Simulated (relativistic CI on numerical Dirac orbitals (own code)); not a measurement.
Line list: Electric-dipole lines, Es XXXIX

These numbers are calculated, not measured: Dirac-Coulomb-Breit CI, orbitals from a KLI potential per configuration, model QED (radiative potential, 1s self-energy scaled to tabulated hydrogen-like ionisation energies), unscaled Slater integrals (own radial code, finite nucleus).

CI space (outside the closed core [Kr]): 4d10 4f14 5s, 4d10 4f14 5p, 4d10 4f14 5d, 4d10 4f13 5s2, 4d10 4f14 5f, 4d10 4f12 5s 5p2, 4d10 4f13 5s 5p, 4d10 4f14 5g, 4d10 4f13 5p2, 4d10 4f12 5s2 5p, 4d10 4f12 5s 5d2, 4d10 4f13 5p 5d, 4d10 4f13 5s 5d, 4d10 4f14 6s, 4d10 4f12 5s2 5d, 4d9 4f14 5s2. Levels of other configurations are missing.

| λ vac (Å) | Lower | Upper | A (s⁻¹) | E lower (10³ cm⁻¹) | E upper (10³ cm⁻¹) |
| --- | --- | --- | --- | --- | --- |
| 29.635 | 4d10 4f13 5s2 2F°_7/2 [4] | 4d9 4f14 5s2 2D_5/2 [132] | 4.50e+12 | 1933.4 | 5307.8 |
| 47.956 | 4d10 4f13 5s 5p 4D_7/2 [6] | 4d10 4f13 5s 5d 4F°_7/2 [58] | 1.19e+12 | 2530.6 | 4615.8 |
| 48.211 | 4d10 4f13 5s 5p 4D_7/2 [6] | 4d10 4f13 5s 5d 2H°_9/2 [57] | 9.25e+11 | 2530.6 | 4604.8 |
| 48.408 | 4d10 4f13 5s 5p 2G_7/2 [7] | 4d10 4f13 5s 5d 2G°_7/2 [65] | 1.12e+12 | 2578.8 | 4644.6 |
| 48.423 | 4d10 4f13 5s 5p 2G_7/2 [12] | 4d10 4f13 5s 5d 2G°_7/2 [87] | 8.41e+11 | 2727.5 | 4792.6 |
| 48.423 | 4d10 4f13 5s 5p 4G_5/2 [10] | 4d10 4f13 5s 5d 4H°_7/2 [73] | 1.31e+12 | 2678.2 | 4743.4 |
| 48.504 | 4d10 4f13 5s 5p 2D_5/2 [9] | 4d10 4f13 5s 5d 2G°_7/2 [65] | 7.07e+11 | 2582.9 | 4644.6 |
| 48.506 | 4d10 4f13 5s 5p 2G_7/2 [7] | 4d10 4f13 5s 5d 4G°_9/2 [64] | 9.29e+11 | 2578.8 | 4640.4 |
| 48.529 | 4d10 4f13 5s 5p 2G_9/2 [8] | 4d10 4f13 5s 5d 4G°_9/2 [64] | 9.00e+11 | 2579.8 | 4640.4 |
| 48.557 | 4d10 4f13 5p2 2F°_5/2 [17] | 4d10 4f13 5p 5d 2F_5/2 [176] | 2.28e+12 | 3447.3 | 5506.7 |
| 48.559 | 4d10 4f13 5p2 2F°_7/2 [16] | 4d10 4f13 5p 5d 2F_7/2 [138] | 2.35e+12 | 3296.9 | 5356.2 |
| 48.635 | 4d10 4f13 5s 5p 4D_7/2 [6] | 4d10 4f13 5s 5d 4P°_5/2 [56] | 1.19e+12 | 2530.6 | 4586.7 |
| 48.670 | 4d10 4f13 5s 5p 2D_5/2 [9] | 4d10 4f13 5s 5d 2F°_5/2 [63] | 1.47e+12 | 2582.9 | 4637.6 |
| 48.859 | 4d10 4f13 5p2 2F°_5/2 [17] | 4d10 4f13 5p 5d 2G_7/2 [171] | 1.33e+12 | 3447.3 | 5494.0 |
| 48.927 | 4d10 4f13 5s 5p 2G_7/2 [12] | 4d10 4f13 5s 5d 2H°_9/2 [79] | 1.88e+12 | 2727.5 | 4771.3 |
| 48.969 | 4d10 4f13 5s 5p 2G_9/2 [8] | 4d10 4f13 5s 5d 4H°_11/2 [60] | 1.93e+12 | 2579.8 | 4621.9 |
| 49.013 | 4d10 4f13 5p2 2F°_7/2 [16] | 4d10 4f13 5p 5d 2G_9/2 [135] | 1.94e+12 | 3296.9 | 5337.2 |
| 49.063 | 4d10 4f13 5p2 2F°_7/2 [16] | 4d10 4f13 5p 5d 2D_5/2 [134] | 2.24e+12 | 3296.9 | 5335.1 |
| 49.100 | 4d10 4f13 5s 5p 2D_5/2 [9] | 4d10 4f13 5s 5d 2P°_3/2 [59] | 1.96e+12 | 2582.9 | 4619.6 |
| 49.359 | 4d10 4f13 5s 5p 2G_7/2 [7] | 4d10 4f13 5s 5d 2H°_9/2 [57] | 5.87e+11 | 2578.8 | 4604.8 |
| 49.736 | 4d10 4f14 5p 2P°_1/2 [2] | 4d10 4f14 5d 2D_3/2 [11] | 1.56e+12 | 676.3 | 2686.9 |
| 57.431 | 4d10 4f13 5s 5p 4G_11/2 [18] | 4d10 4f13 5p2 4G°_11/2 [123] | 7.02e+11 | 3510.4 | 5251.6 |
| 58.020 | 4d10 4f13 5s 5p 4D_7/2 [6] | 4d10 4f13 5p2 2G°_7/2 [41] | 4.34e+11 | 2530.6 | 4254.2 |
| 58.635 | 4d10 4f13 5s2 2F°_7/2 [4] | 4d10 4f13 5s 5p 2F_7/2 [25] | 1.31e+12 | 1933.4 | 3638.8 |
| 58.666 | 4d10 4f13 5s2 2F°_5/2 [5] | 4d10 4f13 5s 5p 2F_5/2 [33] | 1.31e+12 | 2079.1 | 3783.7 |
| 58.807 | 4d10 4f13 5s 5p 4D_7/2 [6] | 4d10 4f13 5p2 4F°_9/2 [36] | 6.55e+11 | 2530.6 | 4231.1 |
| 59.138 | 4d10 4f13 5s 5p 2G_9/2 [8] | 4d10 4f13 5p2 2G°_9/2 [43] | 3.71e+11 | 2579.8 | 4270.8 |
| 59.194 | 4d10 4f13 5s2 2F°_5/2 [5] | 4d10 4f13 5s 5p 2G_7/2 [32] | 1.26e+12 | 2079.1 | 3768.5 |
| 59.296 | 4d10 4f13 5s2 2F°_7/2 [4] | 4d10 4f13 5s 5p 2G_9/2 [24] | 1.25e+12 | 1933.4 | 3619.8 |
| 59.470 | 4d10 4f13 5s2 2F°_7/2 [4] | 4d10 4f13 5s 5p 2D_5/2 [23] | 1.15e+12 | 1933.4 | 3614.9 |
| 59.555 | 4d10 4f13 5s 5p 2F_7/2 [25] | 4d10 4f13 5p2 2F°_7/2 [133] | 1.11e+12 | 3638.8 | 5318.0 |
| 59.594 | 4d10 4f13 5s2 2F°_5/2 [5] | 4d10 4f13 5s 5p 2D_3/2 [31] | 1.16e+12 | 2079.1 | 3757.1 |
| 60.094 | 4d10 4f13 5s 5p 2G_9/2 [8] | 4d10 4f13 5p2 2H°_11/2 [38] | 5.65e+11 | 2579.8 | 4243.9 |
| 60.105 | 4d10 4f13 5s 5p 2G_7/2 [12] | 4d10 4f13 5p2 2H°_9/2 [46] | 5.62e+11 | 2727.5 | 4391.2 |
| 60.566 | 4d10 4f14 5s 2S_1/2 [1] | 4d10 4f14 5p 2P°_3/2 [3] | 8.77e+11 | 0.0 | 1651.1 |
| 61.204 | 4d10 4f13 5s 5p 2G_7/2 [32] | 4d10 4f13 5p2 2G°_9/2 [153] | 1.18e+12 | 3768.5 | 5402.3 |
| 61.285 | 4d10 4f13 5s 5p 2G_9/2 [24] | 4d10 4f13 5p2 4G°_11/2 [123] | 1.15e+12 | 3619.8 | 5251.6 |
| 69.111 | 4d10 4f14 5d 2D_3/2 [11] | 4d10 4f14 5f 2F°_5/2 [34] | 8.61e+11 | 2686.9 | 4133.9 |
| 76.211 | 4d10 4f14 5d 2D_5/2 [15] | 4d10 4f14 5f 2F°_7/2 [35] | 7.38e+11 | 2868.1 | 4180.3 |
| 79.194 | 4d10 4f13 5s 5p 4F_9/2 [22] | 4d10 4f13 5s 5d 4G°_11/2 [90] | 4.52e+11 | 3537.4 | 4800.1 |
| 79.289 | 4d10 4f13 5s 5p 4G_11/2 [18] | 4d10 4f13 5s 5d 4H°_13/2 [80] | 5.48e+11 | 3510.4 | 4771.6 |
| 79.313 | 4d10 4f13 5s 5p 2G_9/2 [28] | 4d10 4f13 5s 5d 2H°_11/2 [106] | 5.45e+11 | 3669.6 | 4930.4 |
| 81.151 | 4d10 4f13 5p2 4F°_9/2 [36] | 4d10 4f13 5p 5d 4G_11/2 [160] | 5.17e+11 | 4231.1 | 5463.3 |
| 82.167 | 4d10 4f14 5p 2P°_3/2 [3] | 4d10 4f14 5d 2D_5/2 [15] | 5.15e+11 | 1651.1 | 2868.1 |
| 82.724 | 4d10 4f13 5s 5p 2G_9/2 [24] | 4d10 4f13 5s 5d 2H°_11/2 [95] | 3.74e+11 | 3619.8 | 4828.7 |

Terms are leading LS components. Brackets give the number of a level in order of energy, since labels repeat. The list gives strong lines, with weight on those to low levels, without lines whose two gauges differ by over a factor of 2.5, among the lowest 200 of 1620 levels, so that lines to higher ones, which can be the strongest, are missing. Levels whose partners in the same complex of configurations lie outside the list can be far off, and so can their lines. Rates are taken at the computed energies, electric ones in the length gauge.

At this charge energies of transitions that change n are usually good to better than 1 %, and those within a shell (Δn = 0) to a few per cent.

LS names give the leading component of a level, which can be under half, so a name can repeat, a term be missing and a line seem to break the LS rules.

Cost: the run behind this took 1.3 s of wall time on one thread (processor not recorded).
